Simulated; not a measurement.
The numbers below are computed, except where a source is named.
Polarisability of the rutherfordium ion Rf3+, [Rn] 5f14 7s1, at imaginary frequency. Code: a radial shooting solver on a logarithmic mesh with Libxc functionals. Model: non-relativistic Kohn-Sham, LDA (Slater exchange, Perdew-Wang correlation), spin-unpolarised, spherical densities, point nucleus; relativity is left out, which matters for an element this heavy. Response by self-consistent Sternheimer equations with the Hartree and adiabatic LDA kernel.

w (hartree)  alpha1(iw) (bohr^3)  alpha2(iw) (bohr^5)
0.00266                    31.65                85.62
0.0143                     31.51                85.74
0.0360                     30.73                86.34
0.0697                     28.48                87.94
0.118                      24.18                90.07
0.186                      18.52                89.66
0.280                      13.20                82.17
0.413                      9.271                66.63
0.605                      6.661                47.65
0.892                      4.843                30.79
1.35                       3.389                18.41
2.12                       2.150                10.02
3.59                       1.170                4.597
6.94                      0.4856                1.572
17.5                      0.1153               0.3071

Static values: alpha1 = 31.66 bohr^3 (4.691 angstrom^3; uncoupled 48.94), alpha2 = 85.62 bohr^5, alpha3 = 2040 bohr^7. C6 = 200.3, C8 = 4353, triple-dipole C9 = 4105 atomic units. One-pole (London) frequency 4 C6 / (3 alpha1^2) = 0.266 hartree, against 0.884 for minus the highest occupied eigenvalue. The dipole shielding factor is 0.971, as the force sum rule N/Z = 0.971 demands.

Cost: the run behind this took 0.95 s (wall time) on one thread (processor not recorded).
